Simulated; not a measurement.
## Abstraction of F: C3H5F + C2H3Sn → C3H5 + C2H3FSn

Species: C3H5F `FC1CC1`, singlet; C2H3Sn `C#[C][SnH2]`, doublet; C3H5 (cyclopropyl) `[CH]1CC1`, doublet; C2H3FSn `C#[C][SnH2][F]`, singlet. A radical takes F: the energy is the difference in strength between the C–F bond broken and the Sn–F bond made.

Shapes, held fixed at every level: PBE0-D4/def2-TZVP. Programs: an electronic-structure code. The zero-point and thermal change to 298 K, harmonic and unscaled (PBE0-D4/def2-TZVP), is -6.8 kJ/mol.

Problem. Estimate ΔH(298 K) of this reaction.

Solution. The highest level, CCSD(T)/def2-TZVPP, gives ΔH(298 K) = +10.1 kJ/mol; the levels span -12.8 to +44.2. They disagree on the sign: 7 of 8 are positive. The column of differences is taken from that level and isn't an error. No measured value is set beside it here. Spin contamination: C2H3Sn (⟨S²⟩ up to 0.79). Open shells run unrestricted. For atoms past krypton def2 sets carry core potentials with scalar relativity. Outer-core shells of Sn are correlated, in sets that cover them unevenly.

| level | kind | ΔH(298 K) (kJ/mol) | less CCSD(T)/def2-TZVPP |
| --- | --- | --- | --- |
| HF/def2-TZVPP | Hartree–Fock | -12.8 | -22.9 |
| SPW92/def2-TZVPP | LDA | +44.2 | +34.1 |
| B3LYP-D4/def2-TZVPP | global hybrid | +9.5 | -0.6 |
| BHLYP-D4/def2-TZVPP | global hybrid | +4.6 | -5.5 |
| r2SCAN0-D4/def2-TZVPP | global hybrid | +4.7 | -5.4 |
| CCSD(T)/def2-SVP | coupled cluster or CI | +24.2 | +14.1 |
| CCSD/def2-TZVPP | coupled cluster or CI | +8.4 | -1.7 |
| CCSD(T)/def2-TZVPP | coupled cluster or CI | +10.1 | 0.0 |

Time and hardware: 28 timed runs behind this (inputs of 6 to 9 atoms) took 1.2 s to 3.2 min of wall time each (median 5 s), on 2 threads (processor not recorded). Of these: BHLYP-D4/def2-TZVPP single point (4 runs), 2.3 to 5.5 s each; CCSD(T)/def2-SVP single point (4 runs), 1.7 to 8.5 s each; r2SCAN0-D4/def2-TZVPP single point (4 runs), 3.8 to 8 s each; CCSD(T)/def2-TZVPP single point (4 runs), 25 s to 2.9 min each. This isn't a like-for-like benchmark. The program was a development build.
